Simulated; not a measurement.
Reactions of `Cl[SiH2][O][GeH3]`.

Computed with an electronic-structure code on PBE0-D4/def2-TZVP structures; ΔE is electronic, products minus reactants. CCSD(T)/CBS is the MP2 limit (def2-TZVPP, def2-QZVPP) plus CCSD(T) − MP2 in def2-TZVPP, frozen cores. This one scheme is used for every species. DFT in def2-TZVPP. For Ge outer-core shells are correlated without core-valence functions, which leaves a few kJ/mol of doubt a bond. Scalar relativity is left out up to krypton. One conformer a species, not always the lowest.

```csv
reaction,ωB97M-V (kJ/mol),PBE-D4 (kJ/mol),CCSD(T)/CBS(def2) (kJ/mol)
`Cl[SiH2][O][GeH3]` + `C[O][Al]([CH3])[OH]` → `[SiH3][O][GeH3]` + `C[O][Al]([OH])[CH2]Cl`,191,185,190
`Cl[SiH2][O][GeH3]` + `FC[NH][ZnH]` → `FCN[SiH2]Cl` + `[ZnH][O][GeH3]`,27,23,25
`Cl[SiH2][O][GeH3]` + `CCC#CF` → `FC#[C][GeH3]` + `CCO[SiH2]Cl`,72,69,73
`Cl[SiH2][O][GeH3]` + `BN([SiH3])CC` → `BN(CC)[SiH2]Cl` + `[SiH3][O][GeH3]`,7,8,7
`Cl[SiH2][O][GeH3]` + `CSBCl` → `Cl[SiH2][O][GeH2][Cl]` + `BSC`,-3,2,-2
`Cl[SiH2][O][GeH3]` + `CBOC` → `C[SiH2][O][GeH3]` + `COBCl`,24,20,24
`Cl[SiH2][O][GeH3]` + `F[SiH](Cl)C#C[SiH2]Cl` → `Cl[SiH2]C#C[SiH2]Cl` + `F[SiH](Cl)[O][GeH3]`,-17,-16,-17
`Cl[SiH2][O][GeH3]` + `CN[SiH3]` → `CN([SiH3])[SiH2]Cl` + `[OH][GeH3]`,48,41,48
`Cl[SiH2][O][GeH3]` + `FC(F)=C(F)Cl` → `Cl[SiH](Cl)[O][GeH3]` + `FC=C(F)F`,-185,-173,-188
`Cl[SiH2][O][GeH3]` + `O[SiH2]C#C[SiH3]` → `[SiH3]C#[C][GeH3]` + `O[SiH2]O[SiH2]Cl`,-67,-61,-69
```

Largest T1 diagnostic: 0.016, for `[ZnH][O][GeH3]`.

Wall-clock times of runs on species here (6 to 15 atoms): PBE-D4/def2-TZVPP single point (30 runs), 0.4 to 6 s each on 2 to 4 threads, plus one NVIDIA H100 GPU for 3 of the runs; PBE0-D4/def2-TZVP vibrational analysis (25 runs), 11 s to 7.6 min each on 2 to 4 threads, plus one NVIDIA H100 GPU for one of the runs. They ran on various AMD EPYC, Arm Neoverse and Intel Xeon processors (where recorded). Some hosts and some GPUs were shared, so the times are rough. The program was a development build.
